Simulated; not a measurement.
```yaml
crystal:
  periodic: [false, false, false]
  atoms:
    - {symbol: Mo, position_ang: [0.265518, -0.404771, 0.171244]}
    - {symbol: O, position_ang: [1.269489, 0.911134, -0.022768]}
    - {symbol: O, position_ang: [-0.632897, -0.541686, -1.424287]}
    - {symbol: O, position_ang: [-0.902109, 0.035323, 1.275822]}
basis:
  gaussian: {orbitals: def2-TZVP, fitting: {mean_field: cc-pVTZ-jkfit}}
total_charge: 1
magnetization: {spin_polarized: true, initial_magnetization: 3}
hamiltonian: {xc: {name: PBE0}, dispersion: d3bj}
scf: {omitted_lower_state_checks: [starts]}
```

```sh
$ dft run in.yaml --threads 4 --pin off --events-out ev --progress --plain --max-ram 3916MiB
```

Problem. Predict how the program answers.

Solution. The input was rejected before any iteration.
```
Functional definition: PBE0
Error: [file] the basis set cc-pVTZ-JKFIT has no functions for Mo
```

Run time: the run behind this (4 atoms in its input) lasted 0.05 s of wall time on 4 threads of Arm Neoverse V2. The host was shared with other jobs. The program was a development build.
